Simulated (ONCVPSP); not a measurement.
# Debugging a pseudopotential input (U, ONCVPSP 4.0.1)

Command:

```bash
oncvpsp.x < U.dat > U.out
```

Input:

```
# ATOM AND REFERENCE CONFIGURATION
# atsym  z   nc   nv     iexc    psfile
  U 92.00   13    5  -106131      upf
#
#   n    l    f
    1    0    2.00
    2    0    2.00
    2    1    6.00
    3    0    2.00
    3    1    6.00
    3    2   10.00
    4    0    2.00
    4    1    6.00
    4    2   10.00
    4    3   14.00
    5    0    2.00
    5    1    6.00
    5    2   10.00
    5    3    3.00
    6    0    2.00
    6    1    6.00
    6    2    1.00
    7    0    2.00
#
# PSEUDOPOTENTIAL AND OPTIMIZATION
# lmax
    3
#
#   l,   rc,      ep,       ncon, nbas, qcut
    0    2.80    0.00    3    5    3.60
    1    2.90    0.00    3    7    3.90
    2    3.30    0.00    4    9    4.30
    3    1.90    0.00    4    9    7.70
#
# LOCAL POTENTIAL
# lloc, lpopt,  rc(5),   dvloc0
    4    5    1.60   -1.00
#
# VANDERBILT-KLEINMAN-BYLANDER PROJECTORs
# l, nproj, debl
    0    2    2.00
    1    2    1.20
    2    3    0.50
    3    1    3.40
#
# MODEL CORE CHARGE
# icmod, fcfact, rcfact
    3    5.50    1.70
#
# LOG DERIVATIVE ANALYSIS
# epsh1, epsh2, depsh
   -3.00    5.00    0.02
#
# OUTPUT GRID
# rlmax, drl
    6.00    0.01
#
# TEST CONFIGURATIONS
# ncnf
    4
# nvcnf
#   n    l    f
    5
    5    3    3.00
    6    0    2.00
    6    1    6.00
    6    2    1.00
    7    0    1.00
#
    5
    5    3    3.00
    6    0    2.00
    6    1    6.00
    6    2    1.00
    7    0    0.00
#
    5
    5    3    3.00
    6    0    2.00
    6    1    6.00
    6    2    0.00
    7    0    0.00
#
    5
    5    3    3.00
    6    0    2.00
    6    1    6.00
    6    2    0.00
    7    0    2.00
#
```

This is an input that runs to its end, with one change: nbas of l = 0 set to 5. The unchanged file is no sound one. Note: ghosts flagged at negative energy: s at -15.5 eV; GHOST(+) flagged for p at 52.9 eV. A true bound ghost makes a file unfit for plane-wave use.

Task: How does the run end?

Result: The program refuses the input: "test_data: must have ncon+3 <= nbas <= ncon+5, l= 0".

```
ONCVPSP  (Optimized Norm-Conservinng Vanderbilt PSeudopotential)
scalar-relativistic version 4.0.1

test_data: must have ncon+3 <= nbas <= ncon+5, l=   0
 for nproj=2
ERROR: test_data found   1 ERROR; stopping
```
